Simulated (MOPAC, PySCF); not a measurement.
[Cd(F)(N(CH3)2)], neutral singlet in the gas phase. 

Cartesian coordinates (Å):
```xyz
11

Cd    -0.0886     0.1209     0.3794
F      1.3959    -0.9737     0.9878
N     -1.6328     1.3517    -0.0391
C     -2.9367     0.7377    -0.2388
C     -1.3817     2.4332    -0.9796
H     -3.7364     1.5060    -0.0952
H     -3.1015     0.2981    -1.2583
H     -3.1211    -0.0634     0.5078
H     -1.4152     2.1365    -2.0615
H     -2.1561     3.2291    -0.8479
H     -0.3957     2.9078    -0.7903
```
Charge 0, spin multiplicity 1.

All levels are single points at this geometry (BP86-D3(BJ)/def2-SVP); Pople sets use spherical d functions. Orbital energies aren't observables, and empty levels follow the basis.

```
level                                     HOMO (eV)  LUMO (eV)  gap (eV)  dipole (D)  vertical IE, Delta-SCF (eV)
----------------------------------------  ---------  ---------  --------  ----------  ---------------------------
B3LYP-D3(BJ)/def2-TZVP in PySCF               -6.03      -1.79      4.24        2.90                            –
PBE-D3(BJ)/def2-TZVP in PySCF                 -4.98      -2.34      2.64        2.86                            –
TPSSh-D3(BJ)/def2-TZVP in PySCF               -5.50      -1.80      3.70        2.80                            –
B3LYP/6-311+G** (LANL2DZ on Cd) in PySCF      -5.91      -1.95      3.96        2.97                            –
B3LYP/6-31G* (LANL2DZ on Cd) in PySCF         -5.57      -1.48      4.09        2.36                         7.79
B3LYP/LANL2DZ in PySCF                        -5.55      -1.67      3.89        3.14                            –
BP86/6-31G* (LANL2DZ on Cd) in PySCF          -4.62      -2.13      2.49        2.31                            –
PBE/6-31G* (LANL2DZ on Cd) in PySCF           -4.49      -2.03      2.46        2.29                         7.67
SVWN5/6-31G* (LANL2DZ on Cd) in PySCF         -4.65      -2.30      2.35        2.50                         7.91
HF/6-31G* (LANL2DZ on Cd) in PySCF            -9.02       1.80     10.81        2.45                         6.65
PM3 in MOPAC                                  -8.24       0.45      8.69        1.78                            –
PM6 in MOPAC                                  -7.62      -0.36      7.25        3.56                            –
PM7 in MOPAC                                  -9.07      -1.14      7.93        5.41                            –
```
